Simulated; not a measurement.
Rn XXXIX, 48 electrons, occupied as [Kr] 4d10 4f2 (the NIST ground configuration). Calculated with a radial shooting solver on a logarithmic mesh with Libxc functionals: non-relativistic Kohn-Sham, TPSS, spin-polarised, spherical densities, point nucleus; open shells are filled with parallel spins first (spin-orbit coupling, left out, can overturn this in heavy ions); meta-GGA in the generalised Kohn-Sham scheme; relativity is left out, which matters for an element this heavy. Some entries of the table are withheld. Estimate them.

| orbital | occ. | eigenvalue (hartree) | <1/r> (bohr^-1) | <r> (bohr) |
|---|---|---|---|---|
| 1s down | 1 | -3264.914 | 85.46 | 0.01759 |
| 1s up | 1 | -3264.913 | 85.46 | 0.01759 |
| 2s up | 1 | -603.5998 | 20.19 | 0.07383 |
| 2s down | 1 | -603.5956 | 20.19 | 0.07383 |
| 2p up | 3 | -584.1808 | 20.23 | 0.06233 |
| 2p down | 3 | -584.1781 | 20.23 | 0.06233 |
| 3s up | 1 | -189.3062 | 7.962 | 0.1835 |
| 3s down | 1 | -189.1690 | 7.967 | 0.1835 |
| 3p up | 3 | -180.1413 | 7.914 | 0.1744 |
| 3p down | 3 | -180.0160 | 7.919 | 0.1743 |
| 3d up | 5 | -163.1588 | 7.837 | 0.1517 |
| 3d down | 5 | -163.0662 | 7.841 | 0.1516 |
| 4s up | 1 | -81.01825 | 3.822 | 0.3732 |
| 4s down | 1 | -80.87969 | 3.817 | 0.3735 |
| 4p up | 3 | -76.85413 | 3.762 | 0.3705 |
| 4p down | 3 | -76.71051 | 3.756 | 0.3708 |
| 4d up | 5 | -69.30966 | (1) | 0.3607 |
| 4d down | 5 | -69.15174 | (2) | 0.3612 |
| 4f up | 2 | -59.63998 | 3.467 | 0.3332 |
| 4f down | 0 | -59.44386 | 3.463 | 0.3337 |
| 5s up | 0 | -44.47842 | 2.147 | 0.6567 |
| 5s down | 0 | -44.41874 | 2.144 | 0.6574 |
| 5p up | 0 | -42.52834 | (3) | 0.6629 |
| 5p down | 0 | -42.46856 | (4) | 0.6636 |

Answer. 
(1) 4d up <1/r> (bohr^-1): 3.648
(2) 4d down <1/r> (bohr^-1): 3.642
(3) 5p up <1/r> (bohr^-1): 2.107
(4) 5p down <1/r> (bohr^-1): 2.103

Cost: the calculation behind this took 0.22 s on one thread (processor not recorded).
